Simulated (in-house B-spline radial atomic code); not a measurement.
How numerical settings move a run on U³⁺, [Rn] 5f3. Computed with a B-spline radial code for spherical atoms: Dirac-Hartree-Fock, average of configuration, Fermi nucleus of rms radius 5.8571 fm.

Command:
```bash
python run_scf.py task.json out
```
Settings of the sound reference run:
```
Z                92
electrons        89
configuration    [Rn] 5f3
hamiltonian      dirac
method           hf
spin_polarised   False
nucleus          fermi
rms_radius       5.8571
mass_number      238
atomic_mass      238.0508
speed_of_light   137.036
knot_spacing     0.22
spline_order     8
gauss_points     12
box_radius       16.22
max_iterations   70
damping          0.5
damped_steps     3
diis_vectors     10
tolerance        1e-08
start            Thomas-Fermi
```

Time taken, with all properties: 2.7 s on 1 thread of Intel(R) Xeon(R) Platinum 8259CL CPU @ 2.50GHz (shared host).

It converges in 11 iterations to -28050.971599 hartree, with 5f7/2 at -30.9759 eV. The other runs change the listed settings, some to values that make no sense; their results aren't properties of the atom or ion. Radii are in bohr (the nuclear one in fm), a minus after a letter asks for a j subshell, and «unchanged» means within 1e-8 hartree. The run stops when the residual is below 10 × tolerance × max(1, Z/10), or a noise floor if that is larger, and the energy moves by less than 1e-8 × √|E| hartree; so very loose and very tight tolerances often act alike.

| changed settings | outcome |
| --- | --- |
| first_knot = 1.09e-06 | converged in 10 iterations, energy +2.03e-06 hartree from the reference, 5f7/2 level +7.3e-05 eV |
| first_knot = 0.0109 | converged in 11 iterations, energy +2.39e+01 hartree from the reference, 5f7/2 level -5.6e-02 eV |
| spline_order = 4 | converged in 11 iterations, energy +2.65e-02 hartree from the reference, 5f7/2 level -3.1e-03 eV |
| gauss_points = 16 | converged in 11 iterations, energy unchanged |
| speed_of_light = 46.01669 | stopped with error: Z/c is past the critical charge |
| electrons = 97, configuration = [Rn] 5f3 8s2 8p6, max_iterations = 75 | not converged after 75 iterations, last residual 1.5e-02 |
| gauss_points = 6 | converged in 11 iterations, energy +1.29e-07 hartree from the reference |
| spline_order = 5 | converged in 11 iterations, energy +9.88e-04 hartree from the reference, 5f7/2 level -1.4e-04 eV |
| spline_order = 3 | converged in 11 iterations, energy +1.20e+00 hartree from the reference, 5f7/2 level -9.9e-02 eV |
| gauss_points = 4 | converged in 11 iterations, energy +6.56e-05 hartree from the reference, 5f7/2 level -1.0e-06 eV |
| first_knot = 0.00109 | converged in 11 iterations, energy +2.01e+00 hartree from the reference, 5f7/2 level -1.5e-03 eV |
| knot_spacing = 2, gauss_points = 3, max_iterations = 60, damping = 0.2, diis_vectors = 20 | converged in 9 iterations, energy +5.81e+03 hartree from the reference, 5f7/2 level -1.9e+02 eV (the program warns: 5f7/2 reaches the box edge; 1s1/2 reaches the box edge) |
| first_knot = 0.0326 | converged in 11 iterations, energy +2.44e+02 hartree from the reference, 5f7/2 level -6.6e-01 eV |
| spline_order = 7 | converged in 11 iterations, energy +4.31e-07 hartree from the reference, 5f7/2 level -6.4e-07 eV |
| first_knot = 0.000109, max_iterations = 75, damped_steps = 30 | converged in 21 iterations, energy -3.23e-05 hartree from the reference, 5f7/2 level +2.9e-05 eV |
| spline_order = 10 | converged in 11 iterations, energy +1.75e-06 hartree from the reference |
| first_knot = 0.00326 | converged in 11 iterations, energy +8.24e+00 hartree from the reference, 5f7/2 level -8.2e-03 eV |

Q: What happens with gauss_points = 8, max_iterations = 2, diis_vectors = 1, start = bare nucleus?

A: Not converged after 2 iterations, last residual 1.1e+01, last energy +2.47e+03 hartree from the reference.

Q: What happens with spline_order = 6?

A: Converged in 11 iterations, energy +4.61e-05 hartree from the reference, 5f7/2 level -8.6e-06 eV.

Q: What happens with first_knot = 1.09e-05?

A: Converged in 11 iterations, energy +1.36e-06 hartree from the reference.

Q: What happens with gauss_points = 3?

A: Converged in 11 iterations, energy +2.03e-02 hartree from the reference, 5f7/2 level +1.6e-04 eV.
